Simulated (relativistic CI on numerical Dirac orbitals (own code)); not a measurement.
## One change at a time: Rn LXIV

Base calculation: Dirac-Coulomb-Breit CI, separate exchange-only KLI orbitals for each configuration, model QED (radiative potential, 1s self-energy scaled to tabulated hydrogen-like ionisation energies), unscaled Slater integrals.

CI space (outside the closed core [Ne]): 3s²3p⁶3d⁵, 3s²3p⁵3d⁶, 3s²3p⁴3d⁷, 3s3p⁶3d⁶, 3p⁶3d⁷, 3s3p⁵3d⁷, 3s²3p⁶3d⁴4s, 3s²3p⁶3d⁴4p, 3s²3p⁴3d⁶4s, 3s²3p⁵3d⁵4s, 3s²3p⁶3d⁴4f, 3s²3p⁶3d³4s², 3s3p⁶3d⁵4s. Levels of other configurations are missing.

Variants: (1) configuration mixing switched off; (2) only the first 3 configurations. Shifts of the energy above 3s²3p⁶3d⁵ ²D5/2, in eV, for the lowest level and the first level of each name with at least 55 % of one term (blank where a level changes its place among those of its configuration and J or its character, or is not in the variant):

| Level | Base | Δ(1) | Δ(2) |
| --- | --- | --- | --- |
| 3s²3p⁶3d⁵ ²D5/2 | 0.000 | 0.000 | 0.000 |
| 3s²3p⁶3d⁵ ²D3/2 | 185.827 | +0.734 | -0.022 |
| 3s²3p⁶3d⁵ ⁴G9/2 | 285.016 | -1.741 | -0.159 |
| 3s²3p⁶3d⁵ ²I13/2 | 288.068 | -2.578 | -0.393 |
| 3s²3p⁶3d⁵ ⁴D1/2 | 292.352 | -0.802 | +0.080 |
| 3s²3p⁶3d⁵ ²G7/2 | 303.606 | -0.974 | +0.085 |
| 3s²3p⁶3d⁵ ⁴F5/2 | 306.797 | -0.381 | -0.101 |
| 3s²3p⁶3d⁵ ²P3/2 | 345.006 | +0.512 | +0.234 |
| 3s²3p⁵3d⁶ ⁴H°13/2 | 661.238 | -3.231 | -0.154 |
| 3s²3p⁵3d⁶ ⁴I°15/2 | 670.912 | -3.494 | -0.417 |

At this charge energies of transitions that change n are usually good to better than 1 %, and those within a shell (Δn = 0) to a few per cent.

Ionisation energy from the two ground configurations alone: base 6963.95 eV. The NIST ASD value (theoretical) is 6964 eV.

LS names give the leading component of a level, which can be under half, so a name can repeat, a term be missing and a line seem to break the LS rules.

Time and hardware: 3 timed runs behind this took 0.2 to 1.3 s of wall time each, on one thread (processor not recorded).
